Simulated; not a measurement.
Program: an electronic-structure code.

Input:

```yaml
crystal:
  lattice:
    - [5.727565, 0.0, 0.0]
    - [2.863782, 4.960217, 0.0]
    - [0.0, 0.0, 17.676537]
  atoms:
    - { symbol: Al, position: [0.1666667, 0.1666667, 0.0565722] }
    - { symbol: Al, position: [0.6666667, 0.1666667, 0.0565722] }
    - { symbol: Al, position: [0.1666667, 0.6666667, 0.0565722] }
    - { symbol: Al, position: [0.6666667, 0.6666667, 0.0565722] }
    - { symbol: Al, position: [-0.15596407, 0.34388196, 0.18793762] }
    - { symbol: Al, position: [0.34598052, 0.3399749, 0.18770252] }
    - { symbol: Al, position: [-0.15987312, 0.84587044, 0.18774193] }
    - { symbol: Al, position: [0.34047922, 0.84027526, 0.18281425] }
    - { symbol: Al, position: [0.0104177, -0.0101223, 0.31815412] }
    - { symbol: Al, position: [0.48018701, -0.02003555, 0.31270535] }
    - { symbol: Al, position: [0.01139027, 0.51110424, 0.31270067] }
    - { symbol: Al, position: [0.49014577, 0.51013747, 0.31813509] }
    - { symbol: O, position: [0.7275194, 0.22672742, 0.38786569] }
    - { symbol: H, position: [0.79883037, 0.29805748, 0.42621875] }
basis:
  ecutwfc: 420.0
kpoints:
  mp_grid: { grid: [3, 3, 1] }
hamiltonian:
  xc: pbe
  dispersion: d3bj
  pseudopotentials: { kind: paw, paw: { folder: soft_1 } }
scf:
  occupations: { method: gaussian, width: 0.1 }
  lower_state_search: "off"
  max_iter: 80
neb:
  images: 3
  f_tol: 0.4
  max_iterations: 8
  order_check: false
  constraints: [{ sites: [0, 1, 2, 3] }]
  final_atoms:
    - { symbol: Al, position: [0.16666665, 0.1666667, 0.05657217] }
    - { symbol: Al, position: [0.66666666, 0.16666667, 0.05657217] }
    - { symbol: Al, position: [0.16666668, 0.66666669, 0.05657217] }
    - { symbol: Al, position: [0.66666669, 0.66666666, 0.05657217] }
    - { symbol: Al, position: [-0.16846792, 0.33153209, 0.18877299] }
    - { symbol: Al, position: [0.33841106, 0.33130509, 0.18863805] }
    - { symbol: Al, position: [-0.16869492, 0.83841107, 0.18863805] }
    - { symbol: Al, position: [0.33326338, 0.8332634, 0.17796053] }
    - { symbol: Al, position: [0.00662017, -0.00170913, 0.32864338] }
    - { symbol: Al, position: [0.4983914, -0.00160859, 0.32872191] }
    - { symbol: Al, position: [0.00090381, 0.50090381, 0.313523] }
    - { symbol: Al, position: [0.49829086, 0.50662018, 0.32864338] }
    - { symbol: O, position: [0.66777915, 0.16777916, 0.37326375] }
    - { symbol: H, position: [1.33497846, -0.16502153, 0.27328732] }
  n_images: 5
```

Command:

```bash
$ dft run input.yaml --threads 1 --pin off --max-ram 3072MiB --backend cpu --events-out ev --progress --plain --runs-dir out
```

Does this input run?

The program refused the input.

```
Error: YAML parse error: error: line 54 column 3: unknown field `n_images`, expected one of images, spring, climbing, order_check, relax_end_points, f_tol, exx_force_gate, max_iterations, max_displacement, density_extrapolation, optimiser, initial_path, freeze_fraction, magnetization_jump, magnetization_bend, levels_near_fermi, parallel_images, constraints, final_atoms
  --> <input>:54:3
   |
52 |     - { symbol: O, position: [0.66777915, 0.16777916, 0.37326375] }
53 |     - { symbol: H, position: [1.33497846, -0.16502153, 0.27328732] …
54 |   n_images: 5
   |   ^ unknown field `n_images`, expected one of images, spring, climbing, order_check, relax_end_points, f_tol, exx_force_gate, max_iterations, max_displacement, density_extrapolation, optimiser, initial_path, freeze_fraction, magnetization_jump, magnetization_bend, levels_near_fermi, parallel_images, constraints, final_atoms
55 | checkpoint: { write: ck, compress: false, write_wavefunctions: fals…
```

The PBE-D3(BJ) path search behind this (14 atoms in its input) lasted 0.02 s of wall time on one thread of AMD EPYC 9R45 (Zen 5). The host was shared, and the program was a development build.
